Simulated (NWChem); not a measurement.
```
           SMILES   formula       geometry optimised at
-  --------------  --------  --------------------------
A     O=CC[SiH2]F  C2H5FOSi  B3LYP/6-31G* (spherical d)
B   CC(=O)[SiH2]F  C2H5FOSi  B3LYP/6-31G* (spherical d)
C   C=C(F)[SiH2]O  C2H5FOSi  B3LYP/6-31G* (spherical d)
D  C1=NC=N[SiH2]1  C2H4N2Si               PBE0/def2-SVP
```

Problem. Rank by dipole moment, lowest first, as NWChem gives it at B3LYP/def2-TZVP. Flexible species stand in one conformer each, which need not be the lowest.

Solution. C (0.34 D), B (1.41 D), D (1.90 D), A (2.53 D)
